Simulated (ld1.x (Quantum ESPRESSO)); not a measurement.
LDA (PZ) PAW dataset for molybdenum, fully relativistic all-electron reference.

```json
{
  "Element": "Mo (Z = 42)",
  "Generator": "ld1.x (Quantum ESPRESSO) 7.5",
  "Type": "PAW",
  "Functional": "LDA (PZ)",
  "Relativity": "fully relativistic",
  "Frozen core": "[Kr]",
  "Valence charge": "6",
  "Reference configuration": "4d5 5s1 5p0",
  "Partial waves": "5s (bound): rcut 1.70, rcutus 2.25 bohr; 5s channel at 5.05 Ry: rcut 1.70, rcutus 2.25 bohr; 5p (bound, empty): rcut 2.85, rcutus 3.55 bohr; 5p channel at 0.3 Ry: rcut 2.85, rcutus 3.55 bohr; 4d (bound): rcut 1.40, rcutus 1.90 bohr; 4d channel at 2.15 Ry: rcut 1.40, rcutus 1.90 bohr",
  "Local potential": "all-electron potential smoothed inside 2.65 bohr (lloc = -1)",
  "Core correction": "Bessel-smoothed model core inside 1.25 bohr",
  "Augmentation charge": "BESSEL, radius 1.55 bohr"
}
```

Open shells are filled in proportion to 2j + 1 (rel_dist='average').

All-electron outer shells of the reference configuration (LDA (PZ), scalar-relativistic, ld1.x):

| shell | level (eV) | outermost node (bohr) | outermost maximum (bohr) |
| --- | --- | --- | --- |
| 4s | -64.42 | 0.51 | 0.99 |
| 4p | -38.59 | 0.52 | 1.06 |
| 5s | -4.33 | 1.34 | 2.93 |
| 4d | -3.94 | 0.53 | 1.38 |
| 5p | -1.16 | 1.54 | 4.05 |

(1) Is a potential produced?

## Answers

(1) No. ld1.x (Quantum ESPRESSO) 7.5 stopped with "run_pseudo: Errors in PS-KS equation": the pseudo-atom solver did not find the valence states with the expected number of nodes, which is the usual sign of a ghost state. Before that it printed "Warning: n=1, l=0 expected 0 nodes, found 1".

The run behind this lasted 0.92 s of wall time on one thread (processor not recorded).
